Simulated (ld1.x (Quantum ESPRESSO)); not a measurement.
## Po: one change to a TM potential, before and after

| Quantity | Value |
| --- | --- |
| Element | polonium |
| Generator | ld1.x (Quantum ESPRESSO) 7.5 |
| Type | norm-conserving Troullier–Martins (Kleinman–Bylander form) |
| Functional | PBE |
| Relativity | scalar-relativistic |
| Frozen core | [Xe] 4f14 |
| Valence charge | 16 |
| Reference configuration | 5d10 6s1 6p5 |
| Partial waves | 6s (bound): rc 1.55 bohr; 6p (bound): rc 2.00 bohr; 5d (bound): rc 1.05 bohr |
| Local potential | all-electron potential smoothed inside 1.90 bohr (lloc = -1) |
| Core correction | a·sin(br)/r model core, default radius (core density twice the valence density) |

Change: all radii but the core radius scaled by about 1.15 (s 1.78, p 2.30, d 1.22 bohr); local potential all-electron potential smoothed inside 2.20 bohr (lloc = -1).

Cutoffs: the cutoffs (Ry, on a coarse ladder) from which the occupation-weighted sum of valence levels, in a spherical-Bessel basis at the reference potential, stays within 10 and 1 mRy of its value at 400 Ry; they do not see the model core or the augmentation charge, which bear on the density cutoff. Errors are all-electron minus pseudo energies relative to the spin-unpolarised reference configuration.

Problem. How do hardness, ghosts and transferability respond?

Solution. The potential gets neither clearly harder nor softer (90 Ry and 160 Ry → 100 Ry and 120 Ry); the bound ghost in s disappears; of the 7 tests that both files solve, the error grows in 0 and shrinks in 3 by more than 15 % and 0.3 meV (median size 14.0 → 12.8 meV). That the errors move this way runs against the usual rule that smaller radii transfer better.

| quantity | base | changed |
| --- | --- | --- |
| cutoff, loose | 90 Ry | 100 Ry |
| cutoff, tight | 160 Ry | 120 Ry |
| loose cutoff by channel (10 mRy a level) | s 35 Ry, p 10 Ry, d 50 Ry | s 21 Ry, p 10 Ry, d 50 Ry |
| bound ghosts | s | none |
| error for 5d10 6s2 6p4, meV [ΔE -11.46 eV] | -5.5 | -1.9 |
| error for 5d10 6s2 6p3, meV [ΔE -2.25 eV] | -14 | -13 |
| error for 5d10 6s2 6p2, meV [ΔE 14.75 eV] | -20 | -22 |
| error for 5d10 6s1 6p4, meV [ΔE 9.91 eV] | +1.3 | -0.7 |
| error for 5d10 6s2 6p1, meV [ΔE 40.26 eV] | -37 | -34 |
| error for 5d9 6s2 6p5, meV [ΔE 17.90 eV] | -188 | -173 |
| error for 5d10 6s2 6p3.5, meV [ΔE -7.77 eV] | -10 | -7.4 |

 A true bound ghost makes a file unfit for plane-wave use even where its test errors are small: the radial tests pick states by their node count and pass the ghost by.

Time and hardware: of two timed runs behind this, the shorter took 1.7 s of wall time and the longer 2.5 s, on one thread (processor not recorded).
